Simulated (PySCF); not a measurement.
Computed shifts of a molecule C6H18OSi2, PBE/pcSseg-1 in PySCF, GIAO, gas phase, atoms alike by connectivity averaged where their shifts nearly agree, in ppm (number of nuclei): ¹³C: 5.0 (2), 4.8 (2), 4.0 (2). ²⁹Si: 17.0 (2). ¹H: 0.41 (18). References: ¹³C against TMS (σ = 182.0 ppm); ²⁹Si against TMS (σ = 335.4 ppm); ¹⁷O against H2O (σ = 334.3 ppm); ¹H against TMS (σ = 31.49 ppm), references at their B3LYP-D3(BJ)/def2-TZVP geometries, non-relativistic. Coordinates come from a B3LYP-D3(BJ)/def2-SVP optimisation. Other conformers were not sampled.

Task: Pick the molecule that these values belong to.
A) CO[Si](C)(C)[Si](C)(C)C
B) C[Si](C)(C)O[Si](C)(C)C
C) C[Si](C)(C)C[Si](C)(C)O
D) C[SiH](C)CC[Si](C)(C)O

Result: B, C[Si](C)(C)O[Si](C)(C)C
